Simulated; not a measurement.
Reactions of CH4GaN, SMILES `C=[N][GaH2]`.

Program: an electronic-structure code. Geometries: PBE0-D4/def2-TZVP. ΔE: electronic, gas phase. CBS: MP2 limit from def2 TZ/QZ plus the TZ coupled-cluster correction, frozen cores. This one scheme is used for every species. Functionals use def2-TZVPP. For As, Ga outer-core shells are correlated without core-valence functions, which leaves a few kJ/mol of doubt a bond. Scalar relativity is left out up to krypton. Each species was taken in one conformer, which may not be the lowest.

```tsv
reaction	ωB97X-V (kJ/mol)	CCSD(T)/CBS(def2) (kJ/mol)
`C=[N][GaH2]` + dimethylamine → `C[N](C)[GaH2]` + `C=N`	-25	-32
`C=[N][GaH2]` + `O=C[SiH2][SiH2][AlH2]` → `[AlH2][SiH2][SiH2][GaH2]` + `C=NC=O`	-28	-22
`C=[N][GaH2]` + `CN[AsH]O` → `C=[N][GaH][CH3]` + `N[AsH]O`	-63	-70
`C=[N][GaH2]` + `C#N` → `N#[C][GaH2]` + `C=N`	-26	-23
```

Largest T1 diagnostic: 0.017, for `C=[N][GaH2]`.

Wall times of runs on species here: PBE0-D4/def2-TZVP vibrational analysis (9 runs), 3.6 s to 3.9 min each. They ran on 2 to 4 threads of various Arm Neoverse and Intel Xeon processors (where recorded). Some shared hosts; development build.
